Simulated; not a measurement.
`[CH3][Ti-]1([F])([Cl])[O]C=CC=[O+]1` + H–F → `[CH3][Ti]([F])([F])[Cl]` + `O=C/C=C\O` at 400 K and 1 bar (ligand exchange at a Ti–O bond).

Isolated molecules relaxed with PBE0-D4/def2-TZVP; ΔE leaves out vibrations. CCSD(T)/CBS is the MP2 limit (def2-TZVPP, def2-QZVPP) plus CCSD(T) − MP2 in def2-TZVPP, frozen cores. This one scheme is used for every species. For Ti outer-core shells are correlated without core-valence functions, which leaves a few kJ/mol of doubt a bond. Scalar relativity is left out up to krypton. One conformer a species, not always the lowest.

| species | CCSD(T)/CBS energy (Eh) | H − E (kJ/mol) | S (J/(mol·K)) |
| --- | --- | --- | --- |
| `[CH3][Ti-]1([F])([Cl])[O]C=CC=[O+]1` | -1714.84158 | 306.2 | 496.2 |
| H–F | -100.39570 | 36.5 | 182.2 |
| `[CH3][Ti]([F])([F])[Cl]` | -1548.34863 | 141.4 | 396.5 |
| `O=C/C=C\O` | -266.88308 | 200.8 | 313.0 |

H − E and S are ideal-gas, rigid-rotor, harmonic terms from PBE0-D4/def2-TZVP, for one conformer and one mirror image of each species. 1 Eh = 2625.50 kJ/mol, R = 8.31446 J/(mol·K).

**Question.** By hand: ΔE, ΔH, ΔS and ΔG.

**Answer.** ΔE = (-1548.34863) + (-266.88308) − (-1714.84158) − (-100.39570) = 0.00557 Eh = 14.6 kJ/mol. Δ(H − E) = 141.4 + 200.8 − 306.2 − 36.5 = -0.5, so ΔH = 14.1 kJ/mol. ΔS = 396.5 + 313.0 − 496.2 − 182.2 = 31.1 J/(mol·K). ΔG = 14.1 − 400 × (31.1)/1000 = 1.7 kJ/mol.

**Question.** By hand: the equilibrium constant, and the temperature at which ΔG would vanish if ΔH and ΔS stayed fixed.

**Answer.** log₁₀ K = −ΔG/(RT ln 10) = -0.2. ΔG = 0 at ΔH/ΔS = 453 K.

TΔS isn't small against ΔH here. The sign of ΔG lies within the doubt. A doubt of 5 kJ/mol in ΔE shifts log₁₀ K by 0.7 here. Other conformers and mirror images would add mixing entropy, several J/(mol·K) or more a flexible species. Modes under 60 cm⁻¹, often nearly free rotors, make the harmonic entropy too high. These are equilibria of isolated gas molecules and say nothing of rates. Largest T1 diagnostic: 0.023 (customary marks: 0.02 for closed shells, 0.045 for open ones).

Wall times of runs on species here (2 to 15 atoms): CCSD(T)/def2-QZVPP single point, 0.75 s on 2 threads; MP2/def2-QZVPP single point (3 runs), 7 to 21 s each on 2 to 4 threads, plus one NVIDIA H100 GPU for one of the runs; PBE0-D4/def2-TZVP relaxation (4 runs), 0.76 to 64 s each on 2 to 4 threads, plus one NVIDIA H100 GPU for one of the runs; PBE0-D4/def2-TZVP vibrational analysis (4 runs), 1.2 s to 2.2 min each on 2 to 4 threads, plus one NVIDIA H100 GPU for one of the runs. They ran on AMD EPYC 7R13 or Arm Neoverse V1 (where recorded). Some hosts and some GPUs were shared, so the times are rough. The program was a development build.
